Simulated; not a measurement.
MgMe(vinyl) (C3H6Mg). The state is a singlet with charge 0. Geometry PBE-D4/def2-SVP, basis def2-TZVP.

```xyz
10

Mg   -0.4469   -0.2046    0.2663
C    -2.0156   -1.5729   -0.0462
H    -1.6406   -2.5770   -0.3405
H    -2.7076   -1.2400   -0.8499
H    -2.6290   -1.7125    0.8704
C     1.1254    1.1549    0.5612
C     2.0731    1.4001   -0.3750
H     1.2501    1.7348    1.5008
H     2.0858    0.8993   -1.3633
H     2.9053    2.1179   -0.2240
```

```
run  HOMO (eV)  LUMO (eV)
  A      -5.67      -0.99
  B      -5.75      -1.23
  C      -5.58      -1.46
  D      -6.64      -0.56
  E      -8.00       0.11
  F      -5.34      -1.18
```

Q: The runs used B97M-V, BLYP, CAM-B3LYP, LDA (SPW92), PBE0, r2SCAN. Estimate which is which.

A: A r2SCAN (0 % exact exchange); B B97M-V (0 % exact exchange); C LDA (SPW92) (0 % exact exchange); D PBE0 (25 % exact exchange); E CAM-B3LYP (range-separated); F BLYP (0 % exact exchange). Exact exchange lowers occupied and raises empty levels; among semilocal functionals meta-GGAs tend to open the gap a little, and such runs are hard to tell apart. The gap grows from 4.12 eV (LDA (SPW92)) to 8.11 eV (CAM-B3LYP).

Timing: 6 timed runs behind this (inputs of 10 atoms) took 0.65 to 4.4 s of wall time each (median 1.6 s), on 4 threads of Arm Neoverse V1. Among them: B97M-V/def2-TZVP single point, 4.4 s. Launch command: `dft run in.yaml --threads 4 --pin off --events-out ev --progress --plain --max-ram 3916MiB`. The hosts were shared, so the times are rough. The program was a development build.
